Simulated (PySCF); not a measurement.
Lowest triplet excitation (TDA) (eV) of eight silicon and germanium compounds: TDDFT-PBE beside TDDFT-PBE0, computed with PySCF for isolated molecules in the bases named; differences from unrounded values. The eight are the first of their class met in an unordered collection, after screening for sound electronic states; none was chosen by its value. Each molecule has one DFT geometry for both levels.

```tsv
molecule	basis	TDDFT-PBE0
1-fluorosilolane (C4H9FSi), SMILES C1C[SiH](F)CC1	def2-SVPD	6.96
CH₇F₂NSi₂, SMILES [SiH2](F)C([SiH2]F)N	def2-SVPD	5.32
CH₅FO₂Si₂, SMILES F[Si@H]1OCO[SiH2]1	def2-SVPD	5.64
C3H8FNSi, SMILES [C@@H]([SiH3])(/N=C/C)F	def2-SVPD	4.62
BrClFH2NSi, SMILES N[Si](F)(Cl)Br	def2-SVPD	6.49
aminosilylcyclopropane (C3H9NSi), SMILES [SiH2](N)C1CC1	def2-SVPD	5.86
Ge(F)(Cl)(OH)2 (ClFGeH2O2), SMILES [OH][Ge]([Cl])([OH])[F]	def2-SVPD	6.38
BrGeH3Se, SMILES [GeH3][Se]Br	def2-SVPD	1.97
```

Task: Estimate the TDDFT-PBE values and say how TDDFT-PBE differs from TDDFT-PBE0 over the set. (Estimate from the structure and the level; the computed values follow.)

Result: 
```csv
molecule,TDDFT-PBE,difference
"1-fluorosilolane (C4H9FSi), SMILES C1C[SiH](F)CC1",6.41,-0.55
"CH₇F₂NSi₂, SMILES [SiH2](F)C([SiH2]F)N",4.45,-0.87
"CH₅FO₂Si₂, SMILES F[Si@H]1OCO[SiH2]1",5.23,-0.41
"C3H8FNSi, SMILES [C@@H]([SiH3])(/N=C/C)F",4.54,-0.08
"BrClFH2NSi, SMILES N[Si](F)(Cl)Br",5.71,-0.78
"aminosilylcyclopropane (C3H9NSi), SMILES [SiH2](N)C1CC1",5.28,-0.58
"Ge(F)(Cl)(OH)2 (ClFGeH2O2), SMILES [OH][Ge]([Cl])([OH])[F]",5.59,-0.79
"BrGeH3Se, SMILES [GeH3][Se]Br",1.85,-0.12
```
TDDFT-PBE lies below TDDFT-PBE0 in 8 and above it in 0 of the eight; the mean signed difference is -0.52 and the largest -0.87 eV.
